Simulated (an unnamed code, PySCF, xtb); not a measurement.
Reaction R1 → P1, each structure at its B3LYP-D3(BJ)/def2-TZVP stationary point, reached from a drawn start; harmonic modes at that level show minima.
R1, CF6Si (SMILES FC(F)(F)[Si](F)(F)F) (charge 0, multiplicity 1):
```xyz
8

F      1.5805    -0.2266    -1.0742
C      0.9575    -0.0658     0.1118
F      1.4619     1.0447     0.6887
F      1.2899    -1.1157     0.8913
Si    -0.9387     0.0645    -0.1096
F     -1.2684     1.2993    -1.0223
F     -1.4714    -1.2504    -0.7832
F     -1.6113     0.2500     1.2973
```
P1, CF6Si (SMILES F[C]F.F[Si](F)(F)F) (charge 0, multiplicity 1):
```xyz
8

Si     0.8107     0.8114     0.8123
F      1.7238     1.7146     1.7190
F      1.7462    -0.0784    -0.0782
F     -0.0748     1.7560    -0.0721
F     -0.0771    -0.0746     1.7533
C     -1.0808    -1.0665    -1.0729
F     -1.2993    -2.3393    -0.9281
F     -1.7486    -0.7232    -2.1333
```

```tsv
level	reaction energy (kJ/mol)
GFN1-xTB	130.8
GFN2-xTB	115.5
HF/aug-cc-pV(D+d)Z	30.9
HF/aug-cc-pV(T+d)Z	8.7
SVWN5/def2-TZVPPD	109.5
PBE/def2-TZVPPD	68.9
BLYP/def2-TZVPPD	38.9
BLYP-D3(BJ)/def2-TZVPPD	43.8
revPBE/def2-TZVPPD	54.6
r2SCAN-D3(BJ)/def2-TZVPPD	64.0
r2SCAN-D4/def2-TZVPPD	64.2
B3LYP/def2-TZVPPD	44.7
PBE0-D3(BJ)/def2-TZVPPD	71.5
BHLYP-D3(BJ)/def2-TZVPPD	46.3
CAM-B3LYP/def2-TZVPPD	51.8
CAM-B3LYP-D4/def2-TZVPPD	54.2
MP2/aug-cc-pV(Q+d)Z	47.3
SCS-MP2/aug-cc-pV(D+d)Z	56.9
SCS-MP2/aug-cc-pV(Q+d)Z	39.1
CCSD(T)/aug-cc-pV(D+d)Z	51.9
```

P less R. No zero-point or thermal terms. One arrangement of each flexible species, with no search for the lowest. No counterpoise correction.

Correlated levels freeze the cores.

Run with the unnamed code; PySCF for the D3/D4 terms; xtb for the GFN methods. All values are computed, each at the level named.
